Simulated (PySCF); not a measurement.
Static polarisabilities and like-pair C6 coefficients by linear response at wB97X-D/def2-SVPD (PySCF, frozen core in the response, non-relativistic, gas phase), PBE0-D3(BJ)/def2-SVP geometries, one conformer each; atomic units unless stated.

| label | species | α | C6 |
| --- | --- | --- | --- |
| P | `C#CCN(C)C(C)=S` | 104.0 | 3980 |
| Q | `N#C[C@@H](SC)CC=C` | 97.3 | 3761 |
| R | `CSc1cccn1C` | 99.0 | 3764 |
| S | `C[C@@H]1CC[C@H](C#N)S1` | 91.2 | 3506 |
| T | `CC(C)c1cscn1` | 94.4 | 3597 |
| U | `CC#CCN(C)C=S` | 107.3 | 4141 |

Estimate the unlike-pair coefficients by the rule C6(AB) = 2·C6(AA)·C6(BB) / [C6(AA)·αB/αA + C6(BB)·αA/αB], and compare with the geometric mean, for PS, PT, QR, QT, RS, RU, ST and TU.

| pair | combination rule | geometric mean | ratio |
| --- | --- | --- | --- |
| PS | 3727 | 3735 | 0.998 |
| PT | 3780 | 3784 | 0.999 |
| QR | 3762 | 3762 | 1.000 |
| QT | 3678 | 3678 | 1.000 |
| RS | 3629 | 3633 | 0.999 |
| RU | 3946 | 3948 | 0.999 |
| ST | 3550 | 3551 | 1.000 |
| TU | 3853 | 3860 | 0.998 |

The rule is exact for one-pole polarisabilities and never exceeds the geometric mean; the two meet where both partners have the same effective excitation energy. These unlike-pair values are estimates, not computed integrals.

Time and hardware: 6 timed runs behind this (TDDFT wB97X-D/def2-SVPD; inputs of 17 atoms) needed 80 s to 2.9 min of wall time each (median 2.1 min), on one thread of Arm Neoverse V1 (where recorded). Some hosts were shared, so the times are rough.
